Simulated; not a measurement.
A made-up structure of CH4BOS (charge +1), closed shell:

C1  (-0.737, 0.810, 0.725)
S2  (-1.432, -0.278, -0.236)
B3  (0.090, -0.778, -0.692)
O4  (1.245, -0.158, -0.148)
H5  (0.338, 1.089, 0.964)
H6  (-1.366, 1.274, 1.141)
H7  (-0.174, -1.588, -1.410)
H8  (2.035, -0.371, -0.344)
(Å)

It is relaxed with PBE-D4/def2-SVP and then PBE0-D4/def2-TZVP. Atoms count as bonded within 1.22 times the sum of their covalent radii (H–H: 0.88 Å). The end point is not checked to be a true minimum.

(1) Does its bonding change? (Judge from chemistry; the calculation decides.)

Answers

(1) The calculation gives: No: no bond forms or breaks.

Where it ends: The first stage lowers the energy by 4.12 eV in 9 steps. It ends as CH₄BOS ([CH2][S][BH][OH]), total charge +1:
C1  (-0.922, 0.993, 0.889)
S2  (-1.428, -0.153, -0.128)
B3  (0.246, -0.885, -0.788)
O4  (1.320, -0.315, -0.291)
H5  (0.136, 1.186, 1.055)
H6  (-1.664, 1.586, 1.420)
H7  (0.131, -1.769, -1.570)
H8  (2.180, -0.643, -0.587)
(Å)

Labels in which every atom is bracketed show which atoms are joined, not bond orders.

For scale, one of the runs: PBE0-D4/def2-TZVP relaxation, 154 basis functions, launched by `dft run in.yaml --threads 2 --pin off --events-out ev --progress --plain --max-ram 4352MiB`. The run took about 22 s on 2 CPU threads of an Arm Neoverse V2 (shared host).
